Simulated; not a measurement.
All-electron atom: Tl+ in [Xe] 4f14 5d10 6s1.5 7s0.5 (fractional occupations, a model configuration). Calculated with a radial shooting solver on a logarithmic mesh with Libxc functionals: scalar-relativistic Kohn-Sham, BLYP, spin-polarised, spherical densities, point nucleus; open shells are filled with parallel spins first (spin-orbit coupling, left out, can overturn this in heavy ions).

X-ray form factor f0, the Fourier transform of the density (f0(0) = 80):

sin(theta)/lambda (1/angstrom)  f0 (electrons)
0.05                                    78.856
0.1                                     76.218
0.15                                    72.803
0.2                                     68.906
0.25                                    64.884
0.3                                     61.000
0.4                                     54.042
0.5                                     48.236
0.6                                     43.398
0.8                                     35.702
1                                       29.641
1.25                                    23.756
1.5                                     19.614
2                                       15.061

The calculation behind this needed 0.32 s of wall time on one thread (processor not recorded).
